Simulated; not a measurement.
Family: H-ended Si [110] rods of face-fused adamantane cages. Isolated molecules, 0 K electronic values unless said otherwise. Each species was relaxed from one start; no search for lower structures was made at this level.

Calculation: PBE-D3(BJ)/def2-SVP run with an electronic-structure code. All candidates: neutral, multiplicity 1.

```yaml
HOMO: -5.74 eV
vertical ionisation energy (Delta-SCF): 7.00 eV
LUMO: -2.47 eV
```

Q: Say which member has these values.
(A) Si14H20 rod of 2 cages
(B) Si30H36 rod of 6 cages
(C) Si10H16 rod of 1 cage
(D) Si18H24 rod of 3 cages

A: B, Si30H36 rod of 6 cages. The others give Si14H20 rod of 2 cages: -6.34 eV, 7.99 eV, -1.91 eV; Si10H16 rod of 1 cage: -6.78 eV, 8.60 eV, -1.83 eV; Si18H24 rod of 3 cages: -6.16 eV, 7.68 eV, -2.07 eV
